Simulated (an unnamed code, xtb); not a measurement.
**Two structures of CH4AlBrSi**

Structure X is a singlet given by its coordinates and structure Y is `[SiH2]=[CH][AlH][Br]`, a singlet. Both are isolated molecules in the gas phase, relaxed with PBE0-D3(BJ)/def2-SVP; the shapes shown needn't be the lowest conformers.

X (Å):

```json
{"atom": "C", "x (Å)": "0.8676", "y (Å)": "1.9890", "z (Å)": "-1.0453"}
{"atom": "Al", "x (Å)": "0.2345", "y (Å)": "1.0820", "z (Å)": "0.5312"}
{"atom": "Br", "x (Å)": "-1.2860", "y (Å)": "2.8611", "z (Å)": "1.0902"}
{"atom": "Si", "x (Å)": "-1.0398", "y (Å)": "2.0793", "z (Å)": "-1.4254"}
{"atom": "H", "x (Å)": "-1.1797", "y (Å)": "0.6278", "z (Å)": "-0.6556"}
{"atom": "H", "x (Å)": "1.3565", "y (Å)": "2.9723", "z (Å)": "-1.0080"}
{"atom": "H", "x (Å)": "1.3645", "y (Å)": "1.3494", "z (Å)": "-1.7980"}
{"atom": "H", "x (Å)": "0.4390", "y (Å)": "-0.1246", "z (Å)": "1.5188"}
```

Close contacts (Å): C1–Al2 1.93, C1–Si4 1.95, Al2–Br3 2.41, Al2–Si4 2.54, Br3–Si4 2.65, C1–H6 1.10, C1–H7 1.11, Al2–H5 1.90, Al2–H8 1.57, Si4–H5 1.65.

Y (Å):

```xyz
8

C    -0.9397   -0.5944    0.1790
Al   -1.4940   -2.1052   -0.8378
Br   -2.8429   -3.6714    0.0936
Si    0.0813    0.5951   -0.5163
H    -1.2580   -0.4541    1.2199
H     0.5616    0.4867   -1.9192
H     0.5800    1.8163    0.1753
H    -1.0477   -2.3264   -2.3391
```

Which of the two would you expect CCSD(T)/def2-SVP + ΔMP2/def2-TZVPP electronic energies to favour?

Too close to call at this level: CCSD(T)/def2-SVP + ΔMP2/def2-TZVPP gives E(Y) − E(X) = −1.40 kcal/mol.

The same difference at several levels:

```tsv
level	geometry	E(Y) − E(X) (kcal/mol)	departure from the last row (kcal/mol)	job, with rough time for the two
PBE0-D3(BJ)/def2-SVP	PBE0-D3(BJ)/def2-SVP	+2.75	+4.14	optimisation, 2.5 min
HF/def2-SVP	PBE0-D3(BJ)/def2-SVP	−10.75	−9.35	part of the CCSD(T) run
MP2/def2-SVP	PBE0-D3(BJ)/def2-SVP	−5.82	−4.42	part of the CCSD(T) run
CCSD(T)/def2-SVP	PBE0-D3(BJ)/def2-SVP	−4.30	−2.91	single point
CCSD(T)/def2-SVP + ΔMP2/def2-TZVPP	PBE0-D3(BJ)/def2-SVP	−1.40		single point, 25 s
```

PBE0-D3(BJ)/def2-SVP puts the two in the other order. The largest departure from CCSD(T)/def2-SVP + ΔMP2/def2-TZVPP is that of HF/def2-SVP, 9.35 kcal/mol. Levels run at GFN2-xTB geometries aren't shown. The last row adds to CCSD(T) the change of the MP2 difference between the two basis sets, here +2.91 kcal/mol.

With harmonic frequencies from PBE0-D3(BJ)/def2-SVP (ideal gas, rigid rotor, one conformer each, 400 K, 1 atm): the zero-point term adds −1.61 kcal/mol; ΔH is −2.38 and ΔG −4.74 kcal/mol.

The correlated steps freeze 20 core orbitals; the filled d shell of Br is correlated, in a basis made for valence electrons. Mirror images aren't counted in ΔG. Run with the unnamed code; the last row on 2 threads of Arm Neoverse V2 on a shared host.

Timing: 14 timed runs behind this (inputs of 8 atoms), on 2 threads of Arm Neoverse V2. The machines were shared, and the unnamed code was a development build.
